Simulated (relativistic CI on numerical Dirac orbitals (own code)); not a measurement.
# Am79+: q coefficients

Computed by Dirac-Coulomb-Breit CI, KLI orbitals optimised for each configuration, derivatives by finite differences, unscaled Slater integrals, QED left out (own radial code, finite nucleus).

Configuration list (outside the closed core [Ne]): 3s²3p⁴, 3s²3p³3d, 3s3p⁵, 3s²3p²3d², 3p⁶, 3s3p⁴3d, 3p⁴3d², 3s3p³3d². Levels of other configurations are missing.

With x = (α/α₀)² − 1 an excitation energy changes as ω = ω₀ + qx; K = 2q/ω₀ is the relative enhancement. Terms are leading LS components, so labels can repeat.

Lowest level 3s²3p⁴ ³P2.

| Level | ω₀ (cm⁻¹) | q (cm⁻¹) | K |
| --- | --- | --- | --- |
| 3s²3p⁴ ¹S0 | 224041 | 21250 | 0.19 |
| 3s²3p³3d ³D°2 | 2656528 | 251000 | 0.189 |
| 3s²3p³3d ³F°3 | 2758225 | 247400 | 0.179 |
| 3s²3p³3d ³P°0 | 2760159 | 273400 | 0.198 |
| 3s²3p³3d ³D°1 | 2760903 | 264500 | 0.192 |
| 3s²3p³3d ³F°4 | 4742707 | 2.368e+06 | 0.999 |
| 3s²3p³3d ³D°2 | 4845753 | 2.406e+06 | 0.993 |
| 3s²3p³3d ³D°3 | 5043203 | 2.403e+06 | 0.953 |
| 3s²3p³3d ³D°1 | 5176494 | 2.423e+06 | 0.936 |
| 3s²3p²3d² ³F2 | 5410187 | 524900 | 0.194 |
| 3s²3p²3d² ³P0 | 5706503 | 563600 | 0.198 |
| 3s²3p²3d² ³F3 | 7563696 | 2.67e+06 | 0.706 |
| 3s²3p²3d² ³P2 | 7688395 | 2.671e+06 | 0.695 |

At this charge energies of transitions that change n are usually good to better than 1 %, and those within a shell (Δn = 0) to a few per cent.
